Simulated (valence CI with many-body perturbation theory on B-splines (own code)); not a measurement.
No LXX: electric-dipole lines

Level of theory: configuration interaction combined with many-body perturbation theory (CI+MBPT): five valence electrons over a frozen Dirac-Fock core [Ar] 3d10, radial functions for each j: 9 s, 9 p, 8 d, 6 f, 3 g, 1 h, with the one-electron correlation potential Σ1 (screened to all orders), the two-electron term Σ2, the three-electron term Σ3, Breit, model QED; selected single and double excitations, second order for the rest (own B-spline code, finite nucleus).

The last digits are not significant, and no measured levels were compared; by estimate large intervals hold to a few tenths of a per cent, small ones and those within an open d or f shell to about a per cent. Among the levels kept, up to 550 cm⁻¹ of a level comes from second order outside the variational space, and about a tenth of that is noise between levels of different J, which matters for small intervals.

Lines 51 to 100 of 227 in falling wavelength, among levels below 89.513 Ry, chosen from the strongest by gf and those to the six lowest levels. Wavelengths and rates use the calculated energies. Electric multipoles are in the length gauge, E1 and E2 with the static RPA response of the core. Weak lines are less certain than strong ones. Lines between different terms over intervals too small for the method are left out, as are lines whose strength nearly cancels. Where a level lies close to another of its J and parity, the split of strength between their lines is uncertain. The highest levels of a list are the least certain.

Levels are named by their leading jj configuration (3d3/2^4 stands for four electrons in 3d with j = 3/2), which in mixed levels can hold well under half, so a name can repeat and another be missing. Letters in brackets count levels of one name in rising energy.

| λ vac (Å) | Upper | Lower | A (s⁻¹) | log gf | Branch % |
| --- | --- | --- | --- | --- | --- |
| 53.42 | (4s 4p1/2^2 4p3/2 4d3/2) J=3/2 [a] | (4s 4p1/2^2 4p3/2^2) J=1/2 | 1.58e+10 | -1.57 | 3.4 |
| 53.27 | (4s^2 4p1/2 4d3/2^2) J=5/2 | (4s^2 4p1/2 4p3/2 4d3/2) J=5/2 [b] | 1.84e+10 | -1.33 | 0.3 |
| 52.44 | (4s^2 4p1/2 4d3/2 4d5/2) J=7/2 | (4s^2 4p1/2 4p3/2 4d5/2) J=7/2 [b] | 8.83e+09 | -1.54 | 1.1 |
| 51.84 | (4s^2 4p1/2 4d3/2 4d5/2) J=5/2 | (4s^2 4p1/2 4p3/2 4d5/2) J=7/2 [b] | 1.09e+10 | -1.58 | 0.7 |
| 51.84 | (4s^2 4p1/2 4p3/2 4d3/2) J=3/2 [a] | (4s^2 4p1/2 4p3/2^2) J=1/2 | 1.47e+10 | -1.62 | 1.7 |
| 51.83 | (4s^2 4p1/2 4p3/2 4d3/2) J=1/2 [a] | (4s^2 4p1/2 4p3/2^2) J=1/2 | 1.42e+10 | -1.94 | 33.2 |
| 50.23 | (4s^2 4p1/2 4d3/2 4d5/2) J=3/2 [a] | (4s^2 4p1/2 4p3/2 4d5/2) J=5/2 [b] | 1.89e+10 | -1.54 | 1.2 |
| 49.85 | (4s^2 4p1/2 4p3/2 4d3/2) J=5/2 [a] | (4s^2 4p1/2 4p3/2^2) J=5/2 | 3.48e+10 | -1.11 | 79.3 |
| 49.53 | (4s^2 4p1/2 4p3/2 4d3/2) J=3/2 [a] | (4s^2 4p1/2 4p3/2^2) J=5/2 | 3.72e+10 | -1.26 | 4.2 |
| 49.06 | (4s 4p1/2^2 4p3/2 4d3/2) J=3/2 [b] | (4s 4p1/2^2 4p3/2^2) J=3/2 | 4.99e+10 | -1.14 | 1.0 |
| 48.90 | (4s^2 4p1/2 4d3/2 4d5/2) J=7/2 | (4s^2 4p1/2 4p3/2 4d5/2) J=5/2 [a] | 1.76e+10 | -1.30 | 2.3 |
| 48.72 | (4s 4p1/2^2 4p3/2 4d3/2) J=3/2 [b] | (4s 4p1/2^2 4p3/2^2) J=1/2 | 1.86e+10 | -1.58 | 0.4 |
| 48.52 | (4s 4p1/2^2 4p3/2 4d3/2) J=5/2 [a] | (4s 4p1/2^2 4p3/2^2) J=5/2 | 3.09e+10 | -1.18 | 20.5 |
| 48.36 | (4s 4p1/2^2 4p3/2 4d3/2) J=3/2 [a] | (4s 4p1/2^2 4p3/2^2) J=5/2 | 6.45e+10 | -1.04 | 14.0 |
| 48.31 | (4s^2 4p1/2 4p3/2 4d3/2) J=5/2 [a] | (4s^2 4p1/2 4p3/2^2) J=3/2 | 4.35e+07 | -4.04 | 0.1 |
| 48.24 | (4s^2 4p1/2 4d3/2^2) J=1/2 | (4s^2 4p1/2 4p3/2 4d3/2) J=1/2 [b] | 4.27e+10 | -1.53 | 0.3 |
| 48.15 | (4s^2 4p1/2 4p3/2 4d3/2) J=7/2 | (4s^2 4p1/2 4p3/2^2) J=5/2 | 1.02e+10 | -1.55 | 96.8 |
| 48.01 | (4s^2 4p1/2 4p3/2 4d3/2) J=3/2 [a] | (4s^2 4p1/2 4p3/2^2) J=3/2 | 2.09e+10 | -1.54 | 2.3 |
| 48.01 | (4s^2 4p1/2 4p3/2 4d3/2) J=1/2 [a] | (4s^2 4p1/2 4p3/2^2) J=3/2 | 2.51e+10 | -1.76 | 58.7 |
| 47.95 | (4s^2 4p1/2 4d3/2 4d5/2) J=7/2 | (4s^2 4p1/2 4p3/2 4d5/2) J=9/2 | 1.68e+10 | -1.34 | 2.2 |
| 47.93 | (4s^2 4p1/2^2 4d3/2) J=3/2 | (4s^2 4p1/2^2 4p3/2) J=3/2 | 6.02e+10 | -1.08 | 100.0 |
| 47.44 | (4s 4p1/2^2 4p3/2 4d3/2) J=1/2 [b] | (4s 4p1/2^2 4p3/2^2) J=3/2 | 4.78e+10 | -1.49 | 0.6 |
| 47.26 | (4s^2 4p1/2 4d3/2 4d5/2) J=9/2 | (4s^2 4p1/2 4p3/2 4d5/2) J=9/2 | 6.05e+10 | -0.69 | 16.3 |
| 47.23 | (4s^2 4p1/2 4p3/2 4f5/2) J=7/2 [a] | (4s^2 4p1/2 4p3/2 4d5/2) J=7/2 [b] | 1.53e+10 | -1.39 | 0.3 |
| 47.06 | (4s^2 4p1/2 4d3/2^2) J=5/2 | (4s^2 4p1/2 4p3/2 4d3/2) J=3/2 [a] | 2.58e+10 | -1.29 | 0.4 |
| 46.92 | (4s 4p1/2^2 4p3/2 4d3/2) J=7/2 | (4s 4p1/2^2 4p3/2^2) J=5/2 | 1.51e+10 | -1.40 | 9.8 |
| 46.84 | (4s^2 4p1/2 4d3/2^2) J=3/2 | (4s^2 4p1/2 4p3/2 4d3/2) J=3/2 [b] | 1.81e+10 | -1.62 | 0.1 |
| 46.78 | (4s^2 4p1/2 4d3/2^2) J=5/2 | (4s^2 4p1/2 4p3/2 4d3/2) J=5/2 [a] | 3.41e+10 | -1.17 | 0.5 |
| 46.51 | (4s^2 4p1/2 4d3/2 4d5/2) J=1/2 | (4s^2 4p1/2 4p3/2 4d5/2) J=3/2 [a] | 3.83e+10 | -1.61 | 2.3 |
| 46.27 | (4s^2 4p1/2 4d3/2 4d5/2) J=7/2 | (4s^2 4p1/2 4p3/2 4d5/2) J=7/2 [a] | 1.15e+10 | -1.53 | 1.5 |
| 46.16 | (4s^2 4p1/2 4d3/2^2) J=3/2 | (4s^2 4p1/2 4p3/2 4d3/2) J=5/2 [b] | 3.06e+10 | -1.41 | 0.1 |
| 45.27 | (4s^2 4p1/2 4p3/2 4d3/2) J=3/2 [b] | (4s^2 4p1/2 4p3/2^2) J=1/2 | 9.86e+09 | -1.92 | 0.0 |
| 45.10 | (4s^2 4p1/2 4p3/2 4d3/2) J=1/2 [b] | (4s^2 4p1/2 4p3/2^2) J=1/2 | 2.66e+09 | -2.79 | 0.0 |
| 44.47 | (4s 4p1/2^2 4p3/2 4d3/2) J=3/2 [b] | (4s 4p1/2^2 4p3/2^2) J=5/2 | 1.99e+10 | -1.63 | 0.4 |
| 44.31 | (4s^2 4p1/2^2 4f5/2) J=5/2 | (4s^2 4p1/2^2 4d5/2) J=5/2 | 2.34e+10 | -1.38 | 2.3 |
| 44.12 | (4s^2 4p1/2 4p3/2 4d3/2) J=5/2 [b] | (4s^2 4p1/2 4p3/2^2) J=5/2 | 7.39e+09 | -1.89 | 0.0 |
| 44.09 | (4s^2 4p1/2 4p3/2^2) J=3/2 | (4s^2 4p1/2^2 4d3/2) J=3/2 | 2.02e+04 | -7.63 | 0.0 |
| 43.51 | (4s^2 4p1/2 4p3/2 4d3/2) J=3/2 [b] | (4s^2 4p1/2 4p3/2^2) J=5/2 | 6.83e+09 | -2.11 | 0.0 |
| 42.91 | (4s^2 4p1/2 4p3/2 4d3/2) J=5/2 [b] | (4s^2 4p1/2 4p3/2^2) J=3/2 | 6.71e+09 | -1.95 | 0.0 |
| 42.89 | (4s^2 4p1/2 4p3/2^2) J=5/2 | (4s^2 4p1/2^2 4d3/2) J=3/2 | 2.70e+06 | -5.35 | 0.6 |
| 42.33 | (4s^2 4p1/2 4p3/2 4d3/2) J=3/2 [b] | (4s^2 4p1/2 4p3/2^2) J=3/2 | 2.66e+09 | -2.54 | 0.0 |
| 42.18 | (4s^2 4p1/2 4p3/2 4d3/2) J=1/2 [b] | (4s^2 4p1/2 4p3/2^2) J=3/2 | 4.81e+10 | -1.59 | 0.2 |
| 42.17 | (4s^2 4p1/2 4p3/2 4f5/2) J=7/2 [a] | (4s^2 4p1/2 4p3/2 4d5/2) J=7/2 [a] | 1.13e+10 | -1.62 | 0.2 |
| 42.02 | (4s^2 4p1/2 4p3/2 4f5/2) J=7/2 [b] | (4s^2 4p1/2 4p3/2 4d5/2) J=7/2 [a] | 2.12e+10 | -1.35 | 0.2 |
| 41.30 | (4s^2 4p1/2 4p3/2^2) J=1/2 | (4s^2 4p1/2^2 4d3/2) J=3/2 | 6.32e+05 | -6.49 | 0.1 |
| 39.12 | (4s^2 4p1/2^2 4f7/2) J=7/2 | (4s^2 4p1/2^2 4d5/2) J=5/2 | 5.32e+11 | -0.01 | 99.9 |
| 34.90 | (4s^2 4p1/2 4p3/2 4d5/2) J=7/2 [a] | (4s^2 4p1/2 4p3/2^2) J=5/2 | 3.01e+09 | -2.36 | 78.7 |
| 34.87 | (4s^2 4p1/2 4p3/2 4d5/2) J=3/2 [a] | (4s^2 4p1/2 4p3/2^2) J=1/2 | 7.89e+09 | -2.24 | 0.9 |
| 34.48 | (4s 4p1/2^2 4p3/2 4d5/2) J=3/2 [a] | (4s 4p1/2^2 4p3/2^2) J=3/2 | 4.64e+11 | -0.48 | 12.0 |
| 34.31 | (4s 4p1/2^2 4p3/2 4d5/2) J=3/2 [a] | (4s 4p1/2^2 4p3/2^2) J=1/2 | 1.18e+11 | -1.08 | 3.0 |

How does gf follow from A for the line at 51.83 Å?

gf = 1.4992 × (2J+1)_upper × A / σ², with σ = 1929263 cm⁻¹ and 2J+1 = 2: gf = 0.0114.

Cost: the run behind this took 7 min on one thread of Arm Neoverse N1. The host was shared, so the time is rough.
